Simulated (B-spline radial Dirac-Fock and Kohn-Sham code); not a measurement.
Model: independent-particle rates on relativistic LDA orbitals of the hole state (multipoles up to L = 3, Coulomb Auger matrix elements, transition energies from Dirac-Fock). Program: a B-spline atomic structure program. Free neutral atoms.

**Question.** Order these holes by fluorescence yield, smallest first.
A. Fl K (1s)
B. Zr L2 (2p1/2)
C. U L3 (2p3/2)
D. Re L3 (2p3/2)
E. Nd M4 (3d3/2)

**Answer.** E (0.00329), B (0.0302), D (0.270), C (0.438), A (0.983).

Values without a named source are computed, but for edge energies of neutral atoms, which are taken from tables.
